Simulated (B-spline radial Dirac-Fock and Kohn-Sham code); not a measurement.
**Scattering functions of In**

System: neutral indium, [Kr] 4d10 5s1 5p2 (an excited configuration).

Input of the calculation (task.json; shells as n, l, electrons):

```json
{"items": [{
  "Z": 49,
  "q": 0,
  "cfg": [[1, 0, 2], [2, 0, 2], [2, 1, 6], [3, 0, 2], [3, 1, 6], [3, 2, 10], [4, 0, 2], [4, 1, 6], [4, 2, 10], [5, 0, 1], [5, 1, 2]],
  "A": 115,
  "rrms": 4.6156,
  "do": ["scatter"],
  "s": [0.0, 0.05, 0.1, 0.15, 0.2, 0.25, 0.3, 0.35, 0.4, 0.45, 0.5, 0.6, 0.7, 0.8, 0.9, 1.0, 1.1, 1.2, 1.4, 1.6, 1.8, 2.0, 2.5, 3.0, 3.5, 4.0, 5.0, 6.0],
  "pz": [0, 0.1, 0.15, 0.21, 0.31, 0.46, 0.66, 0.97, 1.4, 2.1, 3.0, 4.4, 6.5, 9.4, 14.0, 20.0, 29.0, 43.0, 63.0, 92.0, 130.0],
  "hv_scatter": [2000, 8047.8, 20000, 30000, 50000, 100000, 200000, 1000000]
}]}
```

Run with: `python xray_run.py task.json out`

The computed values come from an atomic code on a B-spline grid: Dirac-Fock orbitals of the configuration average with a finite nucleus. f₀ is the Fourier transform of the spherical electron density, S the Waller-Hartree incoherent function, and s = sin θ/λ. The electron scattering factor follows from the Mott-Bethe formula f_e = 0.023934 Å⁻¹·(Z − f₀)/s².

| s (Å⁻¹) | f₀ | S | f_e (Å) |
| --- | --- | --- | --- |
| 0 | 49.000 | 0.000 | – |
| 0.05 | 47.888 | 1.445 | 10.645 |
| 0.1 | 45.351 | 3.961 | 8.733 |
| 0.15 | 42.467 | 6.266 | 6.949 |
| 0.2 | 39.600 | 8.378 | 5.624 |
| 0.25 | 36.801 | 10.322 | 4.672 |
| 0.3 | 34.108 | 12.120 | 3.960 |
| 0.35 | 31.581 | 13.803 | 3.403 |
| 0.4 | 29.275 | 15.399 | 2.951 |
| 0.45 | 27.220 | 16.929 | 2.574 |
| 0.5 | 25.423 | 18.405 | 2.257 |
| 0.6 | 22.540 | 21.178 | 1.759 |
| 0.7 | 20.398 | 23.652 | 1.397 |
| 0.8 | 18.732 | 25.771 | 1.132 |
| 0.9 | 17.329 | 27.550 | 0.936 |
| 1 | 16.056 | 29.053 | 0.788 |
| 1.1 | 14.843 | 30.353 | 0.676 |
| 1.2 | 13.673 | 31.510 | 0.587 |
| 1.4 | 11.492 | 33.533 | 0.458 |
| 1.6 | 9.637 | 35.269 | 0.368 |
| 1.8 | 8.182 | 36.772 | 0.302 |
| 2 | 7.109 | 38.072 | 0.251 |
| 2.5 | 5.577 | 40.619 | 0.166 |
| 3 | 4.761 | 42.453 | 0.118 |
| 3.5 | 4.087 | 43.819 | 0.088 |
| 4 | 3.448 | 44.849 | 0.068 |
| 5 | 2.405 | 46.200 | 0.045 |
| 6 | 1.764 | 46.969 | 0.031 |

f₀ starts at the number of electrons, 49, and has fallen to half at s ≈ 0.53 Å⁻¹. The sum of ⟨r²⟩ over the electrons is 65.52 bohr². It fixes the forward electron scattering factor, f_e(0) = (a₀/3)Σ⟨r²⟩ = 11.556 Å.
